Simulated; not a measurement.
Reactions of `C#[C][Hf]([F])([Cl])[Cl]`.

Calculated with an electronic-structure code (gas phase, PBE0-D4/def2-TZVP geometries, no zero-point term in ΔE). CCSD(T)/CBS is the MP2 limit (def2-TZVPP, def2-QZVPP) plus CCSD(T) − MP2 in def2-TZVPP, frozen cores. This one scheme is used for every species. Elements past krypton have def2 core potentials. For Ge, Hf outer-core shells are correlated without core-valence functions, which leaves a few kJ/mol of doubt a bond. Scalar relativity is left out up to krypton. One conformer a species, not always the lowest.

| reaction | HF/CBS(def2) (kJ/mol) | CCSD(T)/CBS(def2) (kJ/mol) |
| --- | --- | --- |
| `C#[C][Hf]([F])([Cl])[Cl]` + `CN(C)[SiH2]S` → `C[N](C)[Hf]([F])([Cl])[Cl]` + `C#C[SiH2]S` | -17 | -30 |
| `C#[C][Hf]([F])([Cl])[Cl]` + `CNC` → `C[N](C)[Hf]([F])([Cl])[Cl]` + `C#C` | -35 | -57 |
| `C#[C][Hf]([F])([Cl])[Cl]` + `CC(C)N` → `CC(C)[NH][Hf]([F])([Cl])[Cl]` + `C#C` | -34 | -52 |
| `C#[C][Hf]([F])([Cl])[Cl]` + `CCCCO` → `[OH][Hf]([F])([Cl])[Cl]` + `C#CCCCC` | -174 | -177 |
| `C#[C][Hf]([F])([Cl])[Cl]` + H–F → `[F][Hf]([F])([Cl])[Cl]` + `C#C` | -157 | -140 |
| `C#[C][Hf]([F])([Cl])[Cl]` + `[Cl][GeH2][Cl]` → `[F][Hf]([Cl])([Cl])[Cl]` + `C#[C][GeH2][Cl]` | -70 | -74 |
| `C#[C][Hf]([F])([Cl])[Cl]` + HCl → `[F][Hf]([Cl])([Cl])[Cl]` + `C#C` | -135 | -127 |
| `C#[C][Hf]([F])([Cl])[Cl]` + NH₃ → `[NH2][Hf]([F])([Cl])[Cl]` + `C#C` | -42 | -41 |
| `C#[C][Hf]([F])([Cl])[Cl]` + H₂O → `[OH][Hf]([F])([Cl])[Cl]` + `C#C` | -117 | -106 |
| `C#[C][Hf]([F])([Cl])[Cl]` + HCl → `C#[C][Hf]([Cl])([Cl])[Cl]` + H–F | 23 | 14 |

Largest T1 diagnostic: 0.015, for `[F][Hf]([F])([Cl])[Cl]`.

Wall times of runs on species here (2 to 16 atoms): PBE0-D4/def2-TZVPP single point (21 runs), 0.15 to 6.5 s each on 2 to 4 threads, plus one NVIDIA H100 GPU for 3 of the runs; PBE0-D4/def2-TZVP vibrational analysis (20 runs), 0.8 s to 3.9 min each on 2 to 4 threads, plus one NVIDIA H100 GPU for 3 of the runs. They ran on various AMD EPYC, Arm Neoverse and Intel Xeon processors (where recorded). Some hosts and some GPUs were shared with other jobs. The program was a development build.
